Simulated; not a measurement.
# Nudged elastic band run: CH$_{5}$As

input.yaml

```yaml
crystal:
  periodic: [false, false, false]
  atoms:
    - { symbol: C, position_ang: [-0.061796, -0.75426, -0.255766] }
    - { symbol: As, position_ang: [0.726553, 0.809475, 0.667244] }
    - { symbol: H, position_ang: [-0.248069, -1.532229, 0.484198] }
    - { symbol: H, position_ang: [0.663659, -1.129189, -0.977273] }
    - { symbol: H, position_ang: [-0.989884, -0.506671, -0.766606] }
    - { symbol: H, position_ang: [-0.577239, 1.273712, 1.302576] }
    - { symbol: H, position_ang: [0.547977, 1.771162, -0.499971] }
basis:
  gaussian: { orbitals: def2-TZVP }
hamiltonian:
  xc: r2scan
  dispersion: d4
neb:
  order_check: false
  images: 7
  f_tol: 0.05
  max_iterations: 60
  final_atoms:
    - { symbol: C, position_ang: [-0.61889043, -0.92727996, -0.54518306] }
    - { symbol: As, position_ang: [0.37929119, 0.42264997, 0.15298639] }
    - { symbol: H, position_ang: [-0.58194367, -1.80445745, 0.10211498] }
    - { symbol: H, position_ang: [1.81597509, 0.00569159, 0.29032986] }
    - { symbol: H, position_ang: [-1.63855881, -0.59040566, -0.73485989] }
    - { symbol: H, position_ang: [0.27394147, 1.23583732, 1.47972611] }
    - { symbol: H, position_ang: [0.43138616, 1.58996418, -0.79071238] }
  initial_path:
    images:
      - { positions_ang: [[-0.061796, -0.75426, -0.255766], [0.726553, 0.809475, 0.667244], [-0.248069, -1.532229, 0.484198], [0.663659, -1.129189, -0.977273], [-0.989884, -0.506671, -0.766606], [-0.577239, 1.273712, 1.302576], [0.547977, 1.771162, -0.499971]] }
      - { positions_ang: [[-0.12843302, -0.77041614, -0.28039207], [0.73838566, 0.76377391, 0.60519496], [-0.31869083, -1.5458396, 0.45667177], [0.86241014, -1.02866278, -0.87037102], [-1.08487401, -0.46680909, -0.72884204], [-0.52162878, 1.23851282, 1.32159561], [0.51403183, 1.74144088, -0.54945521]] }
      - { positions_ang: [[-0.19507004, -0.78657228, -0.30501815], [0.75021833, 0.71807282, 0.54314593], [-0.38931267, -1.55945021, 0.42914553], [1.06116129, -0.92813655, -0.76346905], [-1.17986401, -0.42694718, -0.69107807], [-0.46601856, 1.20331364, 1.34061523], [0.48008667, 1.71171975, -0.59893942]] }
      - { positions_ang: [[-0.26170707, -0.80272842, -0.32964422], [0.76205099, 0.67237173, 0.48109689], [-0.4599345, -1.57306081, 0.4016193], [1.25991243, -0.82761033, -0.65656707], [-1.27485402, -0.38708526, -0.65331411], [-0.41040834, 1.16811446, 1.35963484], [0.4461415, 1.68199863, -0.64842363]] }
      - { positions_ang: [[-0.32834409, -0.81888456, -0.35427029], [0.77388365, 0.62667064, 0.41904785], [-0.53055633, -1.58667141, 0.37409306], [1.45866358, -0.72708411, -0.5496651], [-1.36984403, -0.34722335, -0.61555014], [-0.35479811, 1.13291528, 1.37865446], [0.41219634, 1.65227751, -0.69790783]] }
      - { positions_ang: [[-0.40098067, -0.84598341, -0.40199849], [0.67523554, 0.57566547, 0.35253249], [-0.54340317, -1.64111792, 0.30609854], [1.54799146, -0.54389018, -0.33966636], [-1.43702273, -0.40801893, -0.64537758], [-0.19761322, 1.15864579, 1.40392237], [0.41699379, 1.63669917, -0.72110897]] }
      - { positions_ang: [[-0.47361726, -0.87308226, -0.44972668], [0.57658742, 0.52466031, 0.28601712], [-0.55625, -1.69556443, 0.23810402], [1.63731933, -0.36069626, -0.12966762], [-1.50420142, -0.46881451, -0.67520502], [-0.04042832, 1.1843763, 1.42919028], [0.42179125, 1.62112084, -0.74431011]] }
      - { positions_ang: [[-0.54625384, -0.90018111, -0.49745487], [0.4779393, 0.47365514, 0.21950175], [-0.56909684, -1.75001094, 0.1701095], [1.72664721, -0.17750233, 0.08033112], [-1.57138012, -0.52961009, -0.70503246], [0.11675658, 1.21010681, 1.4544582], [0.42658871, 1.60554251, -0.76751124]] }
      - { positions_ang: [[-0.61889043, -0.92727996, -0.54518306], [0.37929119, 0.42264997, 0.15298639], [-0.58194367, -1.80445745, 0.10211498], [1.81597509, 0.00569159, 0.29032986], [-1.63855881, -0.59040566, -0.73485989], [0.27394147, 1.23583732, 1.47972611], [0.43138616, 1.58996418, -0.79071238]] }
```

Command:

```bash
$ dft run input.yaml --threads 2 --pin off --max-ram 3072MiB --backend cpu --events-out ev --progress --plain --runs-dir out
```

Output, in part (warnings, iteration lines, the closing report on the highest movable image, with atoms numbered from 0):

```
NEB end point (image 0): max|allowed force component| = 1.432e-2 eV/Å (the criterion of neb.relax_end_points is 1.000e-2)
NEB end point (image 8): max|allowed force component| = 7.551e-3 eV/Å (the criterion of neb.relax_end_points is 1.000e-2)
NEB iter   1: max|band force component| = 2.436e0 eV/Å  barrier→ = 4.8734 eV  barrier← = 2.0953 eV  Δτ_max = 0.2000 Å  (260 SCF iters)
NEB iter   2: max|band force component| = 1.851e0 eV/Å  barrier→ = 4.2860 eV  barrier← = 1.5080 eV  Δτ_max = 0.1946 Å  (227 SCF iters)
NEB iter   3: max|band force component| = 2.257e0 eV/Å  barrier→ = 4.1044 eV  barrier← = 1.3264 eV  Δτ_max = 0.0992 Å  (212 SCF iters)
NEB iter   4: max|band force component| = 9.135e-1 eV/Å  barrier→ = 4.0514 eV  barrier← = 1.2734 eV  Δτ_max = 0.1694 Å  (219 SCF iters)
NEB iter   5: max|band force component| = 5.589e-1 eV/Å  barrier→ = 3.9586 eV  barrier← = 1.1806 eV  Δτ_max = 0.0740 Å  (210 SCF iters)
NEB iter   6: max|band force component| = 6.351e-1 eV/Å  barrier→ = 3.9296 eV  barrier← = 1.1516 eV  CI = image 5  Δτ_max = 0.1086 Å  (218 SCF iters)
NEB iter   7: max|band force component| = 3.501e-1 eV/Å  barrier→ = 4.0492 eV  barrier← = 1.2712 eV  CI = image 5  Δτ_max = 0.0510 Å  (216 SCF iters)
NEB iter   8: max|band force component| = 1.924e-1 eV/Å  barrier→ = 4.0450 eV  barrier← = 1.2670 eV  CI = image 5  Δτ_max = 0.0143 Å  (219 SCF iters)
NEB iter   9: max|band force component| = 8.180e-2 eV/Å  barrier→ = 4.0440 eV  barrier← = 1.2660 eV  CI = image 5  Δτ_max = 0.0169 Å  (221 SCF iters)
NEB iter  10: max|band force component| = 5.170e-2 eV/Å  barrier→ = 4.0430 eV  barrier← = 1.2650 eV  CI = image 5  Δτ_max = 0.0124 Å  (224 SCF iters)
NEB iter  11: max|band force component| = 2.293e-2 eV/Å  barrier→ = 4.0426 eV  barrier← = 1.2646 eV  CI = image 5  Δτ_max = 0.0000 Å  (509 SCF iters)
Total energy: -61955.06752314 eV, -2276.8067368222 hartree
Atom 0 at    -0.551139    -0.786931    -0.317053 Å, force     0.001425    -0.007312    -0.000730 eV/Å
Atom 1 at     0.492966     0.550421     0.407402 Å, force    -0.005573     0.005559     0.010787 eV/Å
Atom 2 at    -0.285161    -1.761563     0.068167 Å, force     0.001732     0.002990    -0.000645 eV/Å
Atom 3 at     1.346092    -0.545226    -0.351151 Å, force     0.005563    -0.005056    -0.002493 eV/Å
Atom 4 at    -1.544686    -0.669136    -0.736557 Å, force    -0.003932     0.004630     0.000285 eV/Å
Atom 5 at    -0.071531     1.530098     1.524234 Å, force     0.001853    -0.002754    -0.006165 eV/Å
Atom 6 at     0.674661     1.614337    -0.640640 Å, force    -0.001069     0.001944    -0.001038 eV/Å
Dipole moment:     0.062341     0.112909     0.060515 e Å
```

The run converged. Neighbouring images differ by up to 1.7 eV, so the band resolves the path poorly. A vibrational analysis at the climbing image gives one clearly imaginary mode, 1019i cm⁻¹: a first-order saddle point. The orbitals stay closed-shell, which can raise the energy where a bond breaks towards radicals; this wasn't checked here.

Final band (atoms are numbered from 1 in the order of the input):

| image | path coordinate (Å) | energy (kJ/mol) | C1–H4 (Å) | As2–H4 (Å) |
| --- | --- | --- | --- | --- |
| 0 | 0.00 | 0.0 | 1.09 | 2.54 |
| 1 | 0.36 | 9.9 | 1.09 | 2.39 |
| 2 | 0.72 | 54.2 | 1.10 | 2.14 |
| 3 | 1.09 | 177.2 | 1.25 | 1.88 |
| 4 | 1.45 | 337.7 | 1.57 | 1.70 |
| 5 | 1.81 | 390.1 | 1.91 | 1.58 |
| 6 | 2.27 | 344.0 | 2.23 | 1.50 |
| 7 | 2.72 | 282.0 | 2.52 | 1.49 |
| 8 | 3.18 | 268.0 | 2.74 | 1.50 |

Run time: 59 s on 2 threads of AMD EPYC 9R45 (Zen 5) (shared host), peak memory 0.2 GiB.
